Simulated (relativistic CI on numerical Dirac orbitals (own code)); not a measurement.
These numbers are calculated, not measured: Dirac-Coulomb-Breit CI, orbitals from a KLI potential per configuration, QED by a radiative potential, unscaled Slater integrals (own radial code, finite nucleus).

The strongest absorption lines from the ground level of an ion, among the configurations computed and to levels below about 12800 eV (vacuum wavelength in nm, gf): 0.10524 (0.25), 0.12408 (0.07), 0.29811 (2), 0.30643 (0.21).

**Question.** Which ion is it?
A. Hs XCV
B. Lv CV
C. Lv CIII
D. Fm LXXXVII

**Answer.** C. Lv CIII has 14 electrons and the ground level 3s2 3p2 3P_0; the strongest line goes to 3s2 3p 3d 3D°_1. The pattern of lines fixes the number of electrons, and along that sequence the line energies rise steadily with the charge (about as its square where n changes within one kind of shell, about linearly where n is kept but much faster in heavy ions where fine structure, which grows about as Z⁴, sets the gap, and irregularly where shells cross), which fixes Z. Configurations outside the model, such as inner-shell arrays, can give stronger lines. At this charge energies of transitions that change n are usually good to better than 1 %, and those within a shell (Δn = 0) to a few per cent.

LS names give the leading component of a level, which can be under half, so a name can repeat, a term be missing and a line seem to break the LS rules.

Time and hardware: the calculation behind this took 0.52 s of wall time on one thread (processor not recorded).
